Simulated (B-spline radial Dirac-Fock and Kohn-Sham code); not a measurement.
**Bk³⁺: M4-N45N45 lines in intermediate coupling**

System: Bk³⁺, [Rn] 5f7 7s1 (not the ground configuration).

Input file task.json (cfg lists n, l and occupation; rrms is the nuclear radius in fm):

```json
{"items": [{
  "Z": 97,
  "q": 3,
  "cfg": [[1, 0, 2], [2, 0, 2], [2, 1, 6], [3, 0, 2], [3, 1, 6], [3, 2, 10], [4, 0, 2], [4, 1, 6], [4, 2, 10], [4, 3, 14], [5, 0, 2], [5, 1, 6], [5, 2, 10], [5, 3, 7], [6, 0, 2], [6, 1, 6], [7, 0, 1]],
  "A": 247,
  "rrms": 5.8153,
  "do": ["binding", "quiet", "double"]
}]}
```

Command: `python xray_run.py task.json out`

Method: multi-electron Dirac-Fock with separately optimised hole states, Breit and Lamb-shift corrections added in first order. Computed with a radial finite-basis atomic code. The two-hole levels come from diagonalising the Coulomb interaction among the jj configurations; intensities are independent-particle Coulomb rates. Kinetic energies are from the vacuum level. The model has no electron correlation. Open outer shells are spectators and are not coupled to the holes.

```csv
kinetic energy (eV),J,leading jj holes (weight),leading LS term (weight)
2339.1,0,N4N4 (0.99),³P0 (0.52)
2351.9,2,N4N4 (1.00),³F2 (0.62)
2403.3,4,N4N5 (1.00),¹G4 (0.85)
2404.1,1,N4N5 (1.00),³P1 (1.00)
2406.3,2,N4N5 (1.00),³P2 (0.51)
2411.4,3,N4N5 (1.00),³F3 (1.00)
2451.6,0,N5N5 (0.99),¹S0 (0.52)
2462.3,2,N5N5 (1.00),¹D2 (0.49)
2466.8,4,N5N5 (1.00),³F4 (0.85)
```

The intensity is shared as follows: 2403.3 eV 28.8 %, 2351.9 eV 25.7 %, 2411.4 eV 14.3 %, 2406.3 eV 13.2 %, 2404.1 eV 8.9 %, 2339.1 eV 8.4 %, 2462.3 eV 0.4 %, 2466.8 eV 0.1 %, 2451.6 eV 0.1 %.

The strongest line, by its leading LS label ¹G4, lies at 2403.3 eV. The mean weight of the leading component is 1.00 in jj and 0.71 in LS coupling, so jj labels describe these levels better.
